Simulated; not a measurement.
The gradient vanishes at this geometry of Ge3Se2.

```xyz
5

Se    -2.0873    -0.5728     0.0000
Se    -1.3956     1.6536     0.0000
Ge     0.1321    -1.5600     0.0000
Ge     0.9931     1.2115     0.0000
Ge     2.3576    -0.7323     0.0000
```
Charge 0, spin multiplicity 1.

**Question.** A frequency calculation with B3LYP (VWN5)-D3(BJ)/def2-TZVP, restricted follows. What does it show?

**Answer.** Minimum. Modes (cm⁻¹): 46, 81, 83, 151, 162, 217, 255, 300, 310. The finite-difference Hessian keeps the D3 coordination weights fixed. Another start of this set ends 45.7 kcal/mol lower at this level (three-dimensional, 8 bonds (2 Ge with 3 neighbours, 1 Ge with 4 neighbours, 2 Se with 3 neighbours); C2v). The multiplicity was held at 1; other spin states were not compared, and one may lie lower.
